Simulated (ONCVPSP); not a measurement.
# How hard is this actinium (Ac) ONCV potential?

ONCVPSP 4.0.1 input, shortened (lines: element, Z, core and valence counts, functional; n l f; lmax; l rc ep ncon nbas qcut; lloc lpopt rc5 dvloc0; l nproj debl; icmod fcfact rcfact), PBE, scalar-relativistic:

```
  Ac 89.00   13    4        4      upf
    1    0    2.00
    2    0    2.00
    2    1    6.00
    3    0    2.00
    3    1    6.00
    3    2   10.00
    4    0    2.00
    4    1    6.00
    4    2   10.00
    4    3   14.00
    5    0    2.00
    5    1    6.00
    5    2   10.00
    6    0    2.00
    6    1    6.00
    6    2    1.00
    7    0    2.00
    3
    0    3.00    0.00    3    7    3.80
    1    3.30    0.00    4    7    3.40
    2    3.35    0.00    4    7    2.40
    3    3.10    0.37    4    7    3.80
    4    4    2.30    6.00
    0    2    0.30
    1    3    2.60
    2    2    2.80
    3    2    1.20
    3    5.50    1.15
```

In the f channel the program set the typed energies aside and used 0.001, 1.201 Ha.

Problem. For each optimised wave give the share of its norm inside rc, the residual kinetic energy above qcut (Ha) and the cutoffs (Ha) for errors of 10, 1, 0.1 and 0.01 mHa per electron.

Solution.

| wave | norm inside rc | residual KE | 10 mHa | 1 mHa | 0.1 mHa | 0.01 mHa |
| --- | --- | --- | --- | --- | --- | --- |
| 6s | 0.988 | 1.5e-06 | 1.9 | 2.7 | 4.9 | 6.4 |
| 7s | 0.161 | 9.0e-06 | 1.6 | 3.3 | 5.8 | 7.6 |
| 6p | 0.960 | 4.4e-06 | 3.1 | 4.0 | 4.9 | 5.6 |
| p projector 2 | 0.201 | 1.4e-04 | 3.7 | 4.3 | 6.1 | 18.6 |
| p projector 3 | 0.159 | 5.0e-02 | 8.2 | 19.5 | 24.8 | 27.7 |
| 6d | 0.529 | 5.0e-03 | 2.5 | 5.0 | 13.0 | 15.9 |
| d projector 2 | 0.235 | 9.9e-01 | 5.3 | 6.7 | 12.4 | 18.1 |
| f projector 1 | 0.815 | 2.0e-02 | 9.6 | 19.9 | 68.0 | not reached |
| f projector 2 | 0.338 | 1.6e-01 | 21.4 | 26.8 | 31.3 | 41.9 |

The occupied waves need 5.0 Ha and 13 Ha for 1 and 0.1 mHa. The cutoffs count occupied waves only; projector 2 of the f channel, the hardest unoccupied one, needs 27 Ha at the loose tolerance. 1 of 4 tests not solved or not reliable.

Timing: the ONCVPSP run behind this took 6.1 s (wall time) on one thread (processor not recorded).
